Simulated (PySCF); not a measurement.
PySCF was given this input:
```python
from pyscf import gto, scf, dft, solvent

mol = gto.M(
    atom='''
O    -0.008266   -1.594028   -0.845014
Si   -0.217609   -0.202805   -0.039765
O    -1.724962   -0.021285    0.528293
Cl    0.221614    1.198093   -1.398517
Cl    0.916836   -0.137093    1.606551
H     0.032438   -2.444665   -0.414372
H    -2.473747    0.169442   -0.031739
''',
    basis='6-31g',
    charge=0,
    spin=0,
    verbose=3,
)

mf = dft.RKS(mol)
mf.xc = 'm062x'
mf = mf.PCM()
mf.with_solvent.method = 'IEF-PCM'
mf.with_solvent.eps = 46.826
mf.with_solvent.vdw_scale = 1.0
mf.kernel()
```

Problem. What does this run give for the Mulliken (on the basis functions themselves) charges in atom order, HOMO-LUMO gap, nuclear repulsion energy, number of basis functions?

Solution. 
```yaml
Mulliken (on the basis functions themselves) charges in atom order: O1 -0.84, Si2 1.15, O3 -0.84, Cl4 -0.24, Cl5 -0.24, H6 0.51, H7 0.51
HOMO-LUMO gap: 12.04 eV
nuclear_repulsion_energy: 384.0778 Eh
number_of_basis_functions: 61
```
